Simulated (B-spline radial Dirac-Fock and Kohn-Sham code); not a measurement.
**Subshell cross sections of U, photon energy Cr Kα (5414.7 eV)**

System: atomic uranium in the configuration 1s2 2s2 2p6 3s2 3p6 3d10 4s2 4p6 4d10 4f14 5s2 5p6 5d10 5f3 6s2 6p6 6d1 7s2.

Method: a relativistic central-field model (Hartree-Slater potential of the initial state, Latter tail, multipole expansion of the photon field, Dirac-Fock thresholds). Computed with an atomic code on a B-spline grid. The asymmetry parameter β is from the dipole term alone. Kinetic energies are from the vacuum level. Open shells are spread statistically over j, without multiplet splitting.

The last column is dσ/dΩ = σ/(4π) · [1 + β P₂(cos θ)] at θ = 90° from the polarisation vector of linearly polarised light.

| subshell | electrons | binding (eV) | kinetic (eV) | σ (kb) | β | dσ/dΩ (kb/sr) |
| --- | --- | --- | --- | --- | --- | --- |
| 3p1/2 | 2 | 5194.9 | 219.8 | 18.9 | 0.74 | 0.946 |
| 3p3/2 | 4 | 4315.9 | 1098.8 | 49.6 | 1.23 | 1.51 |
| 3d3/2 | 4 | 3735.8 | 1678.9 | 68.0 | 1.03 | 2.62 |
| 3d5/2 | 6 | 3559.9 | 1854.8 | 91.2 | 1.14 | 3.12 |
| 4s | 2 | 1454.8 | 3959.9 | 4.68 | 1.79 | 0.0387 |
| 4p1/2 | 2 | 1288.3 | 4126.4 | 6.10 | 1.68 | 0.0788 |
| 4p3/2 | 4 | 1057.2 | 4357.5 | 13.3 | 1.69 | 0.166 |
| 4d3/2 | 4 | 791.1 | 4623.6 | 12.5 | 1.40 | 0.297 |
| 4d5/2 | 6 | 748.6 | 4666.1 | 16.7 | 1.35 | 0.432 |
| 4f5/2 | 6 | 396.9 | 5017.8 | 4.43 | 1.01 | 0.175 |
| 4f7/2 | 8 | 386.3 | 5028.4 | 5.43 | 0.97 | 0.222 |
| 5s | 2 | 333.4 | 5081.3 | 1.29 | 1.81 | 0.00994 |
| 5p1/2 | 2 | 266.7 | 5148.0 | 1.53 | 1.72 | 0.0170 |
| 5p3/2 | 4 | 212.8 | 5201.9 | 3.16 | 1.74 | 0.0333 |
| 5d3/2 | 4 | 112.1 | 5302.6 | 2.35 | 1.44 | 0.0520 |
| 5d5/2 | 6 | 104.0 | 5310.7 | 3.10 | 1.37 | 0.0780 |
| 5f5/2 | 1.29 | 6.34 | 5408.4 | 0.0887 | 1.01 | 0.00351 |
| 5f7/2 | 1.71 | 5.59 | 5409.1 | 0.106 | 0.97 | 0.00435 |
| 6s | 2 | 55.29 | 5359.4 | 0.268 | 1.81 | 0.00204 |
| 6p1/2 | 2 | 34.01 | 5380.7 | 0.272 | 1.73 | 0.00291 |
| 6p3/2 | 4 | 24.86 | 5389.8 | 0.512 | 1.75 | 0.00518 |
| 6d3/2 | 0.4 | 4.67 | 5410.0 | 0.0181 | 1.46 | 0.000393 |
| 6d5/2 | 0.6 | 4.41 | 5410.3 | 0.0224 | 1.37 | 0.000561 |
| 7s | 2 | 5.24 | 5409.5 | 0.0317 | 1.81 | 0.000240 |

Branching ratios of the spin-orbit partners (statistical value in brackets): 3p 2.63 (2.00), 3d 1.34 (1.50), 4p 2.18 (2.00), 4d 1.34 (1.50), 4f 1.23 (1.33), 5p 2.06 (2.00), 5d 1.32 (1.50), 5f 1.19 (1.33), 6p 1.88 (2.00), 6d 1.23 (1.50).
